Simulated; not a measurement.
Reactions of CH₃FO₂Si, SMILES `O=CO[SiH2]F`.

Isolated molecules relaxed with PBE0-D4/def2-TZVP; ΔE leaves out vibrations. CCSD(T)/CBS is the MP2 limit (def2-TZVPP, def2-QZVPP) plus CCSD(T) − MP2 in def2-TZVPP, frozen cores. This one scheme is used for every species. DFT in def2-TZVPP. For Ge outer-core shells are correlated without core-valence functions, which leaves a few kJ/mol of doubt a bond. Scalar relativity is left out up to krypton. Each species was taken in one conformer, which may not be the lowest. Close contacts that the SMILES don't draw, and that count in the energies: F···Al 2.07 Å in `C[CH]([AlH2])[SiH2]F`.

```tsv
reaction	B2PLYP (kcal/mol)
`O=CO[SiH2]F` + `[NH2][GeH3]` → `[NH2][GeH2][SiH2]F` + `O=CO`	22.4
`O=CO[SiH2]F` → `FC1O[SiH2]O1`	38.2
`O=CO[SiH2]F` + `O[SiH3]` → `O=CO[SiH2][SiH2]O` + H–F	35.6
`O=CO[SiH2]F` + `C[CH]([AlH2])CN` → `C[CH]([AlH2])[SiH2]F` + `NCOC=O`	15.5
`O=CO[SiH2]F` + `COCCO` → `COCCOC=O` + `O[SiH2]F`	-4.9
`O=CO[SiH2]F` + H₂ → `O=CO[SiH3]` + H–F	30.1
`O=CO[SiH2]F` + NH₃ → `N[SiH2]OC=O` + H–F	19.8
`O=CO[SiH2]F` + `CN[SiH](O)O` → `CN([SiH2]F)[SiH](O)O` + `O=CO`	5.6
`O=CO[SiH2]F` + CH₃OH → `O=CO[SiH2]CO` + H–F	38.9
```

Question: Give the CCSD(T)/CBS values in the same order. (Best estimate.)

Answer: the program gave: 22.1, 35.8, 32.6, 16.1, -5.1, 29.4, 18.5, 4.7, 36.5 kcal/mol.

Largest T1 diagnostic: 0.016, for `O=CO`.

Wall times of runs on species here (2 to 15 atoms): PBE0-D4/def2-TZVPP single point (22 runs), 0.05 to 15 s each on 2 to 4 threads, plus one NVIDIA H100 GPU for 3 of the runs; PBE0-D4/def2-TZVP vibrational analysis (13 runs), 0.15 s to 2.7 min each on 2 to 4 threads. They ran on various AMD EPYC, Arm Neoverse and Intel Xeon processors (where recorded). Some hosts and some GPUs were shared, and the program was a development build.
